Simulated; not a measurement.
CH₇Si₂, charge +1, singlet, geometry from GFN2-xTB of the parent state (a state made from the parent by changing its charge); CAM-B3LYP/def2-SV(P) run with an electronic-structure code.

The program was given this input:
Input:
```yaml
crystal:
  periodic: [false, false, false]
  atoms:
    - {symbol: Si, position_ang: [1.59988694, 0.34736675, 0.04848937]}
    - {symbol: C, position_ang: [0.09882935, -0.73051698, -0.37843236]}
    - {symbol: Si, position_ang: [-1.55306880, 0.00925851, 0.19494587]}
    - {symbol: H, position_ang: [2.87402570, -0.30575813, -0.24574037]}
    - {symbol: H, position_ang: [1.52258239, 1.68412327, -0.53094802]}
    - {symbol: H, position_ang: [0.06994554, -0.88620874, -1.45955576]}
    - {symbol: H, position_ang: [0.22570188, -1.71786266, 0.06658803]}
    - {symbol: H, position_ang: [-2.66919782, -0.85524983, -0.20323662]}
    - {symbol: H, position_ang: [-1.73717387, 1.32711411, -0.41750382]}
    - {symbol: H, position_ang: [-1.53431394, 0.14419024, 1.65289750]}
basis:
  gaussian:
    orbitals: def2-SV_P_.json
hamiltonian:
  xc: cam_b3lyp
total_charge: 1
```
The basis file holds def2-SV(P) in the JSON format of the Basis Set Exchange.

Problem. Write the output that the program gives for this input, abridged.

Solution. 
```
Functional definition: CAM-B3LYP
700 factors; integrals over basis functions are off by at most 7.3e-4 eV
331 factors; integrals over basis functions are off by at most 3.4e-6 eV
mean field evaluation 1: about -16882.7055 eV, gradient 5.4e1 eV
mean field evaluation 2: about -16879.1752 eV, gradient 6.0e1 eV
mean field evaluation 4: about -16889.9739 eV, gradient 9.1e-1 eV
mean field evaluation 8: about -16890.0244 eV, gradient 4.2e-2 eV
mean field evaluation 16: about -16890.0245 eV, gradient 5.8e-5 eV
mean field -16890.02446873 eV, -620.6969507562 hartree, gradient 5.8e-5 eV, S^2 0.000000; 0 other end points of the search recorded, 0 dependent functions left out
reference -16890.02459138 eV, -620.6969552635 hartree; 20, 20 occupied and 44, 44 virtual orbitals, 700 factors
Total energy: -16890.02459138 eV, -620.6969552635 hartree
```
